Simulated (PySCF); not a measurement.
Compound: Ni(AsH3)(CO)3, C3H3AsNiO3 (singlet state).
SMILES: `[O+]#[C-]->[Ni](<-[AsH3])(<-[C-]#[O+])<-[C-]#[O+]`

The closed-shell ground state was solved at several levels (PySCF, density fitting, gas phase). Geometry: PBE0-D3(BJ)/def2-SVP; no solvent, vibrations or thermal averaging. The calculation is non-relativistic and has no spin–orbit coupling, an omission that weighs most on arsenic.

```tsv
level	basis functions	HOMO (eV)	LUMO (eV)	gap (eV)	dipole (D)
PBE/pcJ-1 (pcSseg-1 on As, pcSseg-1 on Ni)	278	-5.87	-2.12	3.75	3.09
B3LYP/pcSseg-1 (pcSseg-2 on Ni)	231	-6.82	-1.44	5.38	3.02
B3LYP/def2-SVPD	225	-6.92	-1.63	5.29	2.89
PBE0/pcSseg-1 (pcSseg-2 on Ni)	231	-7.06	-1.18	5.88	3.11
```

Problem. What might PBE/pcSseg-1 (pcSseg-2 on Ni) (231 basis functions) give for the same quantities?

Solution. HOMO -5.90 eV, LUMO -2.14 eV, gap 3.76 eV, dipole 3.12 D.

Problem. In the pcSseg-1 (pcSseg-2 on Ni) basis, how does the gap go with the fixed share of exact exchange?

Solution. PBE (0 %) 3.76 eV; B3LYP (20 %) 5.38 eV; PBE0 (25 %) 5.88 eV. Each rise in the share widens the gap here.

Problem. How far do the dipole and the HOMO energy spread over the levels?

Solution. The dipole runs from 2.89 to 3.12 D (mean 3.04 D) and the HOMO from -7.06 to -5.87 eV.

Run times: 5 timed runs behind this (inputs of 11 atoms) took 46 s to 2 min of wall time each (median 70 s), on one thread of Arm Neoverse V2. Of these: B3LYP/pcSseg-1 Ni:pcSseg-2 NMR shielding, 46 s; PBE0/pcSseg-1 Ni:pcSseg-2 NMR shielding, 63 s; TDDFT B3LYP/def2-SVPD, 72 s; PBE/pcSseg-1 Ni:pcSseg-2 NMR shielding, 2 min. Each time covers all that its run computed. The hosts were shared with other jobs.
